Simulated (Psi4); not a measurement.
**A ladder of methods for CH2FNSi (SMILES FC1=N[SiH2]1)**

CH2FNSi: 6 atoms, total charge 0, spin state singlet. As SMILES, `FC1=N[SiH2]1`. The shape is that of a PBE0-D4/def2-TZVP optimisation.

Each level gives the dipole moment (D). The values are calculated.

```
                             level                    kind  program  value (D)  CPU time
                         HF/STO-3G            Hartree–Fock     Psi4       2.88       2 s
                          HF/3-21G            Hartree–Fock     Psi4       3.58     1.6 s
B3LYP/6-31G* (spherical functions)           global hybrid     Psi4       2.50      11 s
B3LYP/6-31G* (Cartesian functions)           global hybrid     Psi4       2.50      11 s
                   TPSSh/6-311+G**         hybrid meta-GGA     Psi4       2.87      63 s
                   HSE06/6-311+G**  range-separated hybrid     Psi4       3.00      63 s
                 wB97M-V/6-311+G**  range-separated hybrid     Psi4       3.16     2 min
```

The values span 2.50 to 3.58 D. Magnitudes only. Sets without polarisation functions give poor dipoles. Times are those of the runs behind each value, whatever else they computed, on shared processors of several kinds: orders of magnitude only.

Run times: 7 timed runs behind this (inputs of 6 atoms) took 2.4 s to 2 min of wall time each (median 12 s), on one thread of Intel Xeon Platinum 8488C (Sapphire Rapids). Launch command of the longest: `psi4 calc.dat calc.out -n 1`. The hosts were shared with other jobs, which can slow a run.
